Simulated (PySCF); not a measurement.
C3H9O3Si, charge -1, singlet, at a GFN2-xTB geometry (a state made from the parent by changing its charge) (in this run its highest filled SCF level lies above zero, so its values depend strongly on the basis, on diffuse functions most of all); PBE/STO-3G run with PySCF.

Here is a job for PySCF.
```python
from pyscf import gto, scf, dft

mol = gto.Mole()
mol.atom = '''
    C     2.31898945   -0.90137302    0.32060988
    O     1.51693698    0.20920580    0.44622193
    Si    0.01065240    0.18926801   -0.30009371
    C    -0.40560003    2.05661471   -0.22009697
    O    -0.10668138   -0.51520032   -1.66591919
    O    -0.94104162   -0.49697981    0.93385492
    C    -2.26497777   -0.73751790    0.65520714
    H     1.98635716   -1.71383252    0.98176585
    H     2.30383071   -1.28254932   -0.70646540
    H     3.34988408   -0.63293140    0.58827240
    H    -1.46303912    2.19486704   -0.43791810
    H     0.15301847    2.61444491   -0.96550509
    H    -0.20419537    2.49973123    0.75055198
    H    -2.69515271   -1.36139720    1.44976342
    H    -2.84108961    0.19940649    0.59997268
    H    -2.38292874   -1.25003942   -0.30670752
'''
mol.basis = 'sto-3g'
mol.charge = -1
mol.verbose = 4
mol.build()

mf = dft.RKS(mol)
mf.xc = 'pbe'
mf.kernel()
mf.analyze()
```

**Question.** What does PySCF print? Leave out banner, timings and long lists.

**Answer.** 
```
PySCF version 2.14.0

[INPUT] verbose = 4
[INPUT] num. atoms = 16
[INPUT] num. electrons = 66
[INPUT] charge = -1
[INPUT] spin (= nelec alpha-beta = 2S) = 0
[INPUT] symmetry False subgroup None
[INPUT] Mole.unit = angstrom
[INPUT] Symbol           X                Y                Z      unit          X                Y                Z       unit  Magmom
[...]
nuclear repulsion = 417.395538571629
number of shells = 32
number of NR pGTOs = 144
number of NR cGTOs = 48
basis = sto-3g
ecp = {}

******** <class 'pyscf.dft.rks.RKS'> ********
method = RKS
initial guess = minao
damping factor = 0
level_shift factor = 0
DIIS = <class 'pyscf.scf.diis.CDIIS'>
diis_start_cycle = 1
diis_space = 8
diis_damp = 0
SCF conv_tol = 1e-09
SCF conv_tol_grad = None
SCF max_cycles = 50
direct_scf = True
direct_scf_tol = 1e-13
XC library pyscf.dft.libxc version 7.1.2
    S. Lehtola, C. Steigemann, M. J. T. Oliveira, and M. A. L. Marques,  SoftwareX 7, 1–5 (2018)
XC functionals = pbe
    J. P. Perdew, K. Burke, and M. Ernzerhof,  Phys. Rev. Lett. 77, 3865 (1996)
    J. P. Perdew, K. Burke, and M. Ernzerhof,  Phys. Rev. Lett. 78, 1396 (1997)
    J. P. Perdew, K. Burke, and M. Ernzerhof,  Phys. Rev. Lett. 77, 3865 (1996)
    J. P. Perdew, K. Burke, and M. Ernzerhof,  Phys. Rev. Lett. 78, 1396 (1997)
radial grids:
    Treutler-Ahlrichs [JCP 102, 346 (1995); DOI:10.1063/1.469408] (M4) radial grids

becke partition: Becke, JCP 88, 2547 (1988); DOI:10.1063/1.454033
pruning grids: <function nwchem_prune>
grids dens level: 3
symmetrized grids: False
atomic radii adjust function: <function treutler_atomic_radii_adjust>
small_rho_cutoff = 0
Set gradient conv threshold to 3.16228e-05
Initial guess from minao.
tot grids = 192056
init E= -627.047557808603
[...]
cycle= 1 E= -625.879914220085  delta_E= 1.17  |g|= 1.01  |ddm|= 4.95
[...]
cycle= 2 E= -622.936309002596  delta_E= 2.94  |g|= 3.18  |ddm|= 6.48
[...]
cycle= 3 E= -626.111867608149  delta_E= -3.18  |g|= 0.809  |ddm|= 5.36
[...]
cycle= 4 E= -626.274749719018  delta_E= -0.163  |g|= 0.345  |ddm|= 1.52
[...]
cycle= 5 E= -626.305968975583  delta_E= -0.0312  |g|= 0.101  |ddm|= 0.403
[...]
cycle= 6 E= -626.308719637714  delta_E= -0.00275  |g|= 0.0435  |ddm|= 0.12
[...]
cycle= 7 E= -626.309329547278  delta_E= -0.00061  |g|= 0.00983  |ddm|= 0.0638
[...]
cycle= 8 E= -626.309359763083  delta_E= -3.02e-05  |g|= 0.00149  |ddm|= 0.0153
[...]
cycle= 9 E= -626.309360407708  delta_E= -6.45e-07  |g|= 0.000489  |ddm|= 0.00287
[...]
cycle= 10 E= -626.309360466441  delta_E= -5.87e-08  |g|= 0.000233  |ddm|= 0.000928
[...]
cycle= 11 E= -626.309360483965  delta_E= -1.75e-08  |g|= 1.41e-05  |ddm|= 0.000356
[...]
cycle= 12 E= -626.309360484043  delta_E= -7.87e-11  |g|= 1.23e-06  |ddm|= 2.89e-05
[...]
Extra cycle  E= -626.309360484044  delta_E= -4.55e-13  |g|= 1.93e-06  |ddm|= 5.08e-06
converged SCF energy = -626.309360484044
**** SCF Summaries ****
Total Energy =                        -626.309360484043737
Nuclear Repulsion Energy =             417.395538571629402
One-electron Energy =                -1712.683234331786934
Two-electron Energy =                  668.978335276113853
Two-electron Coulomb Energy =          735.720804497539234
DFT Exchange-Correlation Energy =      -66.742469221425353
HOMO-LUMO gap [eV] =                     6.157076821937840
**** MO energy ****
[...]
 ** Mulliken pop on meta-lowdin orthogonal AOs  **
 ** Mulliken pop  **
 ** Mulliken atomic charges  **
charge of    0C =     -0.07857
charge of    1O =     -0.31225
charge of    2Si =      0.61255
charge of    3C =     -0.34744
charge of    4O =     -0.54320
charge of    5O =     -0.31984
charge of    6C =     -0.07872
charge of    7H =      0.00218
charge of    8H =      0.01516
charge of    9H =      0.00411
charge of   10H =      0.01059
charge of   11H =      0.01186
charge of   12H =      0.01243
charge of   13H =      0.00296
charge of   14H =     -0.00339
charge of   15H =      0.01156

WARN: System has nonzero charge -1; the dipole moment is origin-dependent.
Location of origin: [0. 0. 0.]

Dipole moment(X, Y, Z, Debye): -0.11436,  0.12749,  1.53066
```
